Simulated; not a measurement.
The numbers below are computed, except where a source is named.
Orbital eigenvalues (eV) of neutral berkelium, [Rn] 5f9 7s2, at several levels of relativity; Dirac values are averaged over j with weights 2j + 1. Spin-unpolarised spherical Kohn-Sham, LDA (Slater exchange, Perdew-Wang correlation), point nucleus unless stated (finite: rms radius 5.8153 fm), a radial shooting solver on a logarithmic mesh with Libxc functionals. A level marked "c x" has the speed of light scaled by that factor and shares open shells by 2j + 1; other Dirac levels either fill j = l - 1/2 first or share by 2j + 1.

[
 {"shell": "4p", "non-rel.": "-1160.4", "Dirac, 2j+1 shares": "-1305.0", "Dirac, low j first": "-1304.5", "Dirac, c x 10": "-1161.5", "change of magnitude, last against first (%)": "+0.10"},
 {"shell": "4d", "non-rel.": "-898.06", "Dirac, 2j+1 shares": "-887.48", "Dirac, low j first": "-886.94", "Dirac, c x 10": "-898.00", "change of magnitude, last against first (%)": "-0.01"},
 {"shell": "4f", "non-rel.": "-532.08", "Dirac, 2j+1 shares": "-487.65", "Dirac, low j first": "-487.10", "Dirac, c x 10": "-531.68", "change of magnitude, last against first (%)": "-0.08"},
 {"shell": "5s", "non-rel.": "-281.25", "Dirac, 2j+1 shares": "-383.93", "Dirac, low j first": "-383.45", "Dirac, c x 10": "-281.97", "change of magnitude, last against first (%)": "+0.26"},
 {"shell": "5p", "non-rel.": "-225.11", "Dirac, 2j+1 shares": "-259.02", "Dirac, low j first": "-258.57", "Dirac, c x 10": "-225.36", "change of magnitude, last against first (%)": "+0.11"},
 {"shell": "5d", "non-rel.": "-125.88", "Dirac, 2j+1 shares": "-120.82", "Dirac, low j first": "-120.43", "Dirac, c x 10": "-125.83", "change of magnitude, last against first (%)": "-0.03"},
 {"shell": "6s", "non-rel.": "-37.410", "Dirac, 2j+1 shares": "-54.421", "Dirac, low j first": "-54.244", "Dirac, c x 10": "-37.513", "change of magnitude, last against first (%)": "+0.28"},
 {"shell": "6p", "non-rel.": "-22.262", "Dirac, 2j+1 shares": "-25.225", "Dirac, low j first": "-25.113", "Dirac, c x 10": "-22.276", "change of magnitude, last against first (%)": "+0.06"},
 {"shell": "5f", "non-rel.": "-11.344", "Dirac, 2j+1 shares": "-3.6232", "Dirac, low j first": "-3.3863", "Dirac, c x 10": "-11.265", "change of magnitude, last against first (%)": "-0.70"},
 {"shell": "7s", "non-rel.": "-3.4011", "Dirac, 2j+1 shares": "-4.1526", "Dirac, low j first": "-4.1411", "Dirac, c x 10": "-3.4051", "change of magnitude, last against first (%)": "+0.12"},
 {"shell": "6d (empty)", "non-rel.": "-2.6787", "Dirac, 2j+1 shares": "-1.1232", "Dirac, low j first": "-1.1048", "Dirac, c x 10": "-2.6625", "change of magnitude, last against first (%)": "-0.61"},
 {"shell": "7p (empty)", "non-rel.": "-1.3850", "Dirac, 2j+1 shares": "-1.0259", "Dirac, low j first": "-1.0242", "Dirac, c x 10": "-1.3820", "change of magnitude, last against first (%)": "-0.21"}
]

Timing: 4 timed runs behind this took 0.14 to 0.25 s of wall time each, on one thread (processor not recorded).
